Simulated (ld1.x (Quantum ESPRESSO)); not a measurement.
# Transferability test, PAW potential for Cu (Z = 29)

| Property | Result |
| --- | --- |
| Element | copper |
| Generator | ld1.x (Quantum ESPRESSO) 7.5 |
| Type | PAW |
| Functional | PBE |
| Relativity | scalar-relativistic |
| Frozen core | [Ne] |
| Valence charge | 19 |
| Reference configuration | 3s2 3p6 3d10 4s1 4p0 |
| Partial waves | 3s (bound): rcut 0.95, rcutus 1.10 bohr; 4s (bound): rcut 0.95, rcutus 1.10 bohr; 3p (bound): rcut 1.40, rcutus 1.50 bohr; 4p (bound, empty): rcut 1.40, rcutus 1.50 bohr; 3d (bound): rcut 0.95, rcutus 1.25 bohr; 3d channel at 2.8 Ry: rcut 0.95, rcutus 1.25 bohr |
| Local potential | all-electron potential smoothed inside 0.85 bohr (lloc = -1) |
| Core correction | Bessel-smoothed model core, default radius (core density twice the valence density) |
| Augmentation charge | PSQ, inside the norm-conserving radii |

Energies are relative to the spin-unpolarised reference configuration 3s2 3p6 3d10 4s1 4p0; without spin polarisation the order of configurations can differ from experiment.

Its overlap operator is not positive definite in a basis up to 400 Ry (lowest eigenvalue p -2.10), so the file is unfit for use: the generalised eigenproblem breaks down once the basis is large enough, and its test numbers describe a broken file.

| valence configuration | charge | ΔE all-electron (eV) | error AE − PS (meV) |
| --- | --- | --- | --- |
| 3s2 3p6 3d10 4s0 4p0 | +1 | 8.148 | -9.3 |
| 3s2 3p6 3d9 4s0 4p0 | +2 | 29.480 | -28 |
| 3s2 3p6 3d8 4s0 4p0 | +3 | 68.500 | -427 |
| 3s2 3p6 3d9 4s1 4p0 | +1 | 11.578 | -48 |
| 3s1 3p6 3d10 4s1 4p0 | +1 | 122.233 | -156 |
| 3s2 3p6 3d10 4s0 4p1 | 0 | 4.137 | -4.9 |
| 3s2 3p5 3d10 4s1 4p0 | +1 | 79.535 | -128 |

Levels in the configuration 3s2 3p6 3d10 4s0 4p1:

| level | all-electron (eV) | pseudo (eV) |
| --- | --- | --- |
| 3s | -116.831 | -116.787 |
| 3p | -74.287 | -74.243 |
| 3d | -7.153 | -7.129 |
| 4p | -1.715 | -1.716 |

The ghost test of this file was not conclusive.

Cost: the run behind this took 2.4 s on one thread (processor not recorded).
